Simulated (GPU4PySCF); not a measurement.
A structure optimised at B3LYP-D3(BJ)/def2-TZVP, used in a GPU4PySCF frequency run:

```
C
H 1 1.0755
C 1 1.3955 2 118.77
O 3 1.2553 1 128.38 2 179.99
C 1 1.3957 2 118.77 3 -180.00
O 5 1.2552 1 128.37 2 -179.96
C 3 1.5437 4 113.15 1 -179.97
F 7 1.3417 3 110.12 4 -59.35
F 7 1.3419 8 108.02 3 -120.27
F 7 1.3430 8 107.72 9 -116.11
C 5 1.5438 6 113.16 1 179.89
F 11 1.3416 5 110.15 6 58.77
F 11 1.3420 12 108.03 5 120.25
F 11 1.3430 12 107.73 13 116.10
Cu 4 1.9715 3 123.81 1 0.01
C 15 1.8141 4 133.57 3 179.93
O 16 1.1287 6 155.54 5 -179.92
```

**Question.** Write its SMILES and formula.

**Answer.** [O+]#[C-]->[Cu]1[O]C(=CC(=[O]->1)C(F)(F)F)C(F)(F)F, C6HCuF6O3

**Question.** What are its rotational constants (standard atomic weights)?

**Answer.** 0.37456, 0.36346, 0.19737 GHz
